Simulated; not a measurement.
Gas-phase electronic energies from the program, PBE0-D4/def2-TZVP geometries. CCSD(T)/CBS is the MP2 limit (def2-TZVPP, def2-QZVPP) plus CCSD(T) − MP2 in def2-TZVPP, frozen cores. DFT in def2-TZVPP. B3LYP here is the variant with VWN-RPA as its local correlation; programs differ in this. For Ge outer-core shells are correlated without core-valence functions, which leaves a few kJ/mol of doubt a bond. Scalar relativity is left out up to krypton. One conformer a species, not always the lowest.

`[OH][Ge]([OH])([SiH3])[GeH3]` + `[CH3][GeH]([Cl])[Cl]` → `[Cl][GeH]([Cl])[GeH3]` + `[CH3][Ge]([OH])([OH])[SiH3]`  (redistribution)

| level | ΔE (kJ/mol) |
| --- | --- |
| ωB97X-V | -5.1 |
| r2SCAN | -4.2 |
| B3LYP | -5.3 |
| MP2/def2-TZVPP | -4.4 |

Question: What does CCSD(T)/CBS give? (An estimate is asked.)

Answer: The calculation gave: -5.1 kJ/mol. The listed levels differ from it by 0.0, 0.9, -0.2, 0.7 kJ/mol.

Largest T1 diagnostic among the species: 0.013.

CCSD(T)/CBS has its own doubt, a few kJ/mol and more with outer-core shells, so smaller differences from it don't rank the levels.

Wall-clock times of runs on species here: PBE0-D4/def2-TZVP vibrational analysis (2 runs), 40 s to 1.8 min each. They ran on 4 threads of AMD EPYC 9R45 or Intel Xeon Platinum 8488C. Shared hosts; development build.
